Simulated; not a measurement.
Values are calculated unless marked as measured or tabulated.
All-electron atom: Si4+ in [Ne] (the NIST ground configuration).

Code: a radial shooting solver on a logarithmic mesh with Libxc functionals. Model: non-relativistic Kohn-Sham, PBE, spin-polarised, spherical densities, point nucleus.

Energy parts (eV):
| part | energy |
|---|---|
| total | -7766.894 |
| kinetic | 7757.227 |
| electron-nucleus | -17969.189 |
| Hartree | 2973.648 |
| exchange-correlation | -528.580 |

Orbitals (lengths in bohr, moments of r in powers of bohr; r(90%) holds 90 % of the orbital's charge):
orbital,occ.,eigenvalue (eV),<r^4>,r(90%)
1s,2,-1836.235,0.0007267,0.199
2s,2,-191.6497,0.2672,0.890
2p,6,-148.5209,0.2746,0.891
3s,0,-50.1969,17.68,2.54

The highest occupied level is 2p at -148.52 eV. The electron density at the nucleus is 1762 e/bohr^3. The density falls to 0.001 e/bohr^3 at r = 1.79 bohr. Virial ratio -V/T = 2.00125. Summed over all electrons, <r^2> = 2.927 bohr^2, which gives a Langevin (diamagnetic) susceptibility term of -2.32 x 10^-6 cm^3/mol. For comparison, the ionisation energy in NIST's Atomic Spectra Database is 166.77 eV (measured). In exact Kohn-Sham theory the highest level is minus the ionisation energy, but local and semilocal functionals leave it too shallow, through self-interaction and a potential that decays too fast; potentials with the right tail come closer.

Cost: the calculation behind this took 0.08 s on one thread (processor not recorded).
